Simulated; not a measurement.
Ionisation ladder of uranium, from U22+ to U43+. Each ion is in the ground configuration listed by NIST, and IE = E(next ion) - E(this ion). Calculated with a radial shooting solver on a logarithmic mesh with Libxc functionals: Dirac Kohn-Sham, BLYP, spin-unpolarised, spherical densities, finite nucleus; open shells fill j = l - 1/2 first; Fermi nuclear charge, rms radius 5.8571 fm.

| species | configuration | E (hartree) | IE, Delta-SCF (eV) | IE, NIST (eV) | kind | error (eV) |
|---|---|---|---|---|---|---|
| U22+ | [Xe] 4f14 5d2 | -27891.0393 | 556.91 | 557 | theory | -0.1 |
| U23+ | [Xe] 4f14 5d1 | -27870.5731 | 586.98 | 585 | theory | +2.0 |
| U24+ | [Xe] 4f14 | -27849.0020 | 719.05 | 730 | theory | -11.0 |
| U25+ | [Kr] 4d10 4f14 5s2 5p5 | -27822.5774 | 751.37 | 770 | theory | -18.6 |
| U26+ | [Kr] 4d10 4f14 5s2 5p4 | -27794.9651 | 783.95 | 800 | theory | -16.0 |
| U27+ | [Kr] 4d10 4f14 5s2 5p3 | -27766.1553 | 816.78 | 840 | theory | -23.2 |
| U28+ | [Kr] 4d10 4f14 5s2 5p2 | -27736.1392 | 922.52 | 930 | theory | -7.5 |
| U29+ | [Kr] 4d10 4f14 5s2 5p1 | -27702.2372 | 958.60 | 970 | theory | -11.4 |
| U30+ | [Kr] 4d10 4f14 5s2 | -27667.0093 | 1062.0 | 1070 | theory | -8.0 |
| U31+ | [Kr] 4d10 4f14 5s1 | -27627.9809 | 1099.4 | 1110 | theory | -10.6 |
| U32+ | [Kr] 4d10 4f14 | -27587.5803 | 1289.7 | 1210 | theory | +79.7 |
| U33+ | [Kr] 4d10 4f13 | -27540.1855 | 1353.3 | 1290 | theory | +63.3 |
| U34+ | [Kr] 4d10 4f12 | -27490.4544 | 1417.9 | 1370 | theory | +47.9 |
| U35+ | [Kr] 4d10 4f11 | -27438.3466 | 1483.7 | 1440 | theory | +43.7 |
| U36+ | [Kr] 4d10 4f10 | -27383.8223 | 1550.5 | 1520 | theory | +30.5 |
| U37+ | [Kr] 4d10 4f9 | -27326.8417 | 1618.4 | 1590 | theory | +28.4 |
| U38+ | [Kr] 4d10 4f8 | -27267.3659 | 1687.4 | 1670 | theory | +17.4 |
| U39+ | [Kr] 4d10 4f7 | -27205.3559 | 1757.4 | 1750 | theory | +7.4 |
| U40+ | [Kr] 4d10 4f6 | -27140.7735 | 1843.4 | 1830 | theory | +13.4 |
| U41+ | [Kr] 4d10 4f5 | -27073.0297 | 1916.2 | 1910 | theory | +6.2 |
| U42+ | [Kr] 4d10 4f4 | -27002.6115 | 1990.0 | 1990 | theory | 0.0 |
| U43+ | [Kr] 4d10 4f3 | -26929.4808 | 2064.8 | 2070 | theory | -5.2 |

Reference values: NIST Atomic Spectra Database (exp. = measured, semi-emp. = semi-empirical, theory = theoretical value adopted there). The ionisation energy per charge of the ion left behind rises most, in proportion, at U24+ ([Xe] 4f14), from 24.458 to 28.762 eV. Spin polarisation and multiplet splitting are left out, so open shells lie too high by an amount that depends on their filling.

Beside tabulated values, note that spin-unpolarised runs miss the spin-polarisation part of the exchange energy of open shells.

Cost: 23 timed runs behind this took 0.1 to 0.14 s of wall time each (median 0.11 s), on one thread (processor not recorded).
